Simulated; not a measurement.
Reactions of C$_{2}$H$_{8}$GeSi, SMILES `[GeH3][CH]1C[SiH2]1`.

Isolated molecules relaxed with PBE0-D4/def2-TZVP; ΔE leaves out vibrations. CCSD(T)/CBS is the MP2 limit (def2-TZVPP, def2-QZVPP) plus CCSD(T) − MP2 in def2-TZVPP, frozen cores. This one scheme is used for every species, atoms too. For atomizations the MP2-based limit and the directly extrapolated one differ by several kJ/mol either way, and by 10 to 25 for some Ge, Se and Sn compounds, so smaller differences from it don't rank the levels. Functionals use def2-TZVPP. Open shells (•) are unrestricted, without spin–orbit coupling. Spin–orbit coupling would lower the free atoms: a little for C, Si; clearly for Ge. Bonds to Ge are less sure, by a few kJ/mol each and by 10 to 20 or more in all where they break to atoms, as the def2 sets lack core-valence functions. Scalar relativity is left out up to krypton. Each species was taken in one conformer, which may not be the lowest.

| reaction | CCSD/CBS(def2) (kJ/mol) | PBE-D4 (kJ/mol) | PBE0-D4 (kJ/mol) | r2SCAN-D4 (kJ/mol) |
| --- | --- | --- | --- | --- |
| `[GeH3][CH]1C[SiH2]1` + `[SiH3]S` → `[SiH3][S][GeH3]` + `C1C[SiH2]1` | -51 | -57 | -58 | -58 |
| `[GeH3][CH]1C[SiH2]1` + H₂ → `C1C[SiH2]1` + GeH₄ | -24 | -24 | -27 | -26 |
| `[GeH3][CH]1C[SiH2]1` + `C[SiH]([AlH2])Cl` → `C[SiH](Cl)[GeH3]` + `[AlH2][CH]1C[SiH2]1` | -49 | -55 | -53 | -61 |
| `[GeH3][CH]1C[SiH2]1` → `C=C[SiH2][GeH3]` | -54 | -50 | -46 | -48 |
| `[GeH3][CH]1C[SiH2]1` + `OC#C[SiH3]` → `[SiH3]C#C[O][GeH3]` + `C1C[SiH2]1` | -42 | -43 | -42 | -49 |
| `[GeH3][CH]1C[SiH2]1` → `[SiH3]/C=[CH]/[GeH3]` | -24 | -11 | -7 | -13 |
| `[GeH3][CH]1C[SiH2]1` → `C1C[SiH2]1` + `[GeH2]` | 164 | 161 | 171 | 177 |
| `[GeH3][CH]1C[SiH2]1` + propane → `CC[CH2][GeH3]` + `C1C[SiH2]1` | 16 | 15 | 16 | 15 |
| `[GeH3][CH]1C[SiH2]1` → 2 C• + Ge• + 8 H• + Si• | 3926 | 3986 | 3960 | 3978 |
| `[GeH3][CH]1C[SiH2]1` + `CC#CS` → `CC#C[S][GeH3]` + `C1C[SiH2]1` | -49 | -58 | -57 | -58 |

(1) Give the CCSD(T)/CBS values in the same order. (Best estimate.)

Largest T1 diagnostic: 0.013, for `OC#C[SiH3]`.

Answers

(1) Computed: -50, -18, -51, -52, -41, -22, 171, 17, 3975, -49 kJ/mol.

Wall times of runs on species here (2 to 14 atoms): PBE-D4/def2-TZVPP single point (18 runs), 0.1 to 4.3 s each on 2 to 4 threads; PBE0-D4/def2-TZVPP single point (18 runs), 0.05 to 5.5 s each on 2 to 4 threads; CCSD(T)/def2-QZVPP single point (3 runs), 0.15 to 33 s each on 2 threads; PBE0-D4/def2-TZVP relaxation (18 runs), 0.15 to 54 s each on 2 to 4 threads; CCSD(T)/def2-TZVPP single point (18 runs), 0.1 s to 8 min each on 2 to 4 threads; PBE0-D4/def2-TZVP vibrational analysis (15 runs), 0.15 s to 3.6 min each on 2 to 4 threads. They ran on various Arm Neoverse and Intel Xeon processors (where recorded). Some hosts were shared with other jobs. The program was a development build.
